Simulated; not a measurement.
`B/C=C(/B)CF` + `[CH3][AlH][OH]` → `B[O][AlH][CH3]` + `B/C=C/CF`  (ligand exchange at a B–C bond)

Calculated with an electronic-structure code (gas phase, PBE0-D4/def2-TZVP geometries, no zero-point term in ΔE). CBS: MP2 limit from def2 TZ/QZ plus the TZ coupled-cluster correction, frozen cores. Double bonds are as drawn, so ΔE can hold a change between cis and trans. Each species was taken in one conformer, which may not be the lowest. Close contacts that the SMILES don't draw, and that count in the energies: F···B 1.81 Å in `B/C=C(/B)CF`.

```
         level  ΔE (kJ/mol)
 HF/def2-QZVPP       -153.9
MP2/def2-QZVPP       -110.9
```

(1) What does CCSD(T)/CBS give? (Best estimate.)

Largest T1 diagnostic among the species: 0.013.

Answers

(1) Computed: -112.6 kJ/mol. The listed levels differ from it by -41.3, 1.7 kJ/mol.

The D4 term adds +6.6 kJ/mol with B3LYP and +3.4 kJ/mol with PBE0; it sums over pairs of atoms, weighted by their polarisabilities, and B3LYP, whose exchange is more repulsive, gets the larger term. From PBE to PBE0 (25 % exact exchange), in def2-TZVPP and without D4, ΔE moves by −6.0 kJ/mol.

B3LYP here is the variant with VWN-RPA as its local correlation; programs differ in this.

CCSD(T)/CBS has its own doubt, a few kJ/mol and more with outer-core shells, so smaller differences from it don't rank the levels.

Wall times of runs on species here (8 to 13 atoms): PBE0-D4/def2-TZVPP single point (4 runs), 2.1 to 3.7 s each on 2 to 4 threads; PBE0-D4/def2-TZVP vibrational analysis (2 runs), 98 s to 2.2 min each on 2 threads. The processor was Arm Neoverse V1 (where recorded). Some hosts were shared, and the program was a development build.
